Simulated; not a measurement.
`BN=CO` → `B1NCO1`  (isomerisation)

Gas-phase electronic energies from the program, PBE0-D4/def2-TZVP geometries. CCSD(T)/CBS adds triple-zeta CCSD(T) − MP2 to the extrapolated MP2 energy (def2 sets, frozen cores). DFT in def2-TZVPP. B3LYP here is the variant with VWN-RPA as its local correlation; programs differ in this. HSE06 is defined as in plane-wave codes. One conformer a species, not always the lowest.

```
             level  ΔE (kJ/mol)  difference from CCSD(T)/CBS
       LDA (SPW92)        -82.1                          2.9
            PBE-D4        -65.0                         20.0
         revPBE-D4        -63.1                         21.9
           BLYP-D4        -46.0                         39.0
         r2SCAN-D4        -69.5                         15.5
           PBE0-D4        -80.7                          4.3
          B3LYP-D4        -60.6                         24.4
        r2SCANh-D4        -74.6                         10.4
        r2SCAN0-D4        -81.9                          3.1
          HSE06-D4        -80.5                          4.5
          BHLYP-D4        -75.5                          9.5
      CAM-B3LYP-D4        -73.4                         11.6
           ωB97X-V        -86.1                         -1.1
            B2PLYP        -69.4                         15.6
          PBE-QIDH        -92.3                         -7.3
               PBE        -64.3                         20.7
            revPBE        -58.2                         26.8
              BLYP        -43.7                         41.3
            r2SCAN        -69.5                         15.5
              PBE0        -80.2                          4.8
             B3LYP        -59.2                         25.8
           r2SCAN0        -81.9                          3.1
             HSE06        -80.1                          4.9
             BHLYP        -74.8                         10.2
         CAM-B3LYP        -73.0                         12.0
           LC-ωPBE        -97.0                        -12.0
       HF/def2-SVP        -76.4                          8.6
      MP2/def2-SVP        -82.5                          2.5
     CCSD/def2-SVP        -81.7                          3.3
  CCSD(T)/def2-SVP        -77.8                          7.2
     HF/def2-TZVPP        -75.2                          9.8
    MP2/def2-TZVPP        -86.7                         -1.7
SCS-MP2/def2-TZVPP        -83.2                          1.8
   CCSD/def2-TZVPP        -84.7                          0.3
CCSD(T)/def2-TZVPP        -81.7                          3.3
     HF/def2-QZVPP        -76.3                          8.7
    MP2/def2-QZVPP        -89.0                         -4.0
SCS-MP2/def2-QZVPP        -85.4                         -0.4
      HF/CBS(def2)        -76.4                          8.6
     MP2/CBS(def2)        -90.0                         -5.0
       CCSD(T)/CBS        -85.0                            0
```

Largest T1 diagnostic among the species: 0.015.

At CCSD(T), def2-SVP lies +7.3 kJ/mol from the extrapolated value and def2-TZVPP +3.3 kJ/mol. In def2-TZVPP, CCSD(T) changes the Hartree–Fock value by −6.5 kJ/mol (the triples alone add +3.0 kJ/mol) and MP2 changes it by −11.5 kJ/mol.

CCSD(T)/CBS has its own doubt, a few kJ/mol and more with outer-core shells, so smaller differences from it don't rank the levels.

Wall times of runs on species here (8 atoms): revPBE-D4/def2-TZVPP single point (2 runs), 1.4 to 2.5 s each; CCSD(T)/def2-SVP single point (2 runs), 1.5 to 3.4 s each; BHLYP-D4/def2-TZVPP single point (2 runs), 1.9 to 3.6 s each; r2SCAN0-D4/def2-TZVPP single point (2 runs), 3 to 6.5 s each; MP2/def2-QZVPP single point (2 runs), 11 to 22 s each; PBE0-D4/def2-TZVP vibrational analysis (2 runs), 62 s to 2 min each. They ran on 2 threads of Arm Neoverse N1 or Arm Neoverse V2. The hosts were shared, so the times are rough. The program was a development build.
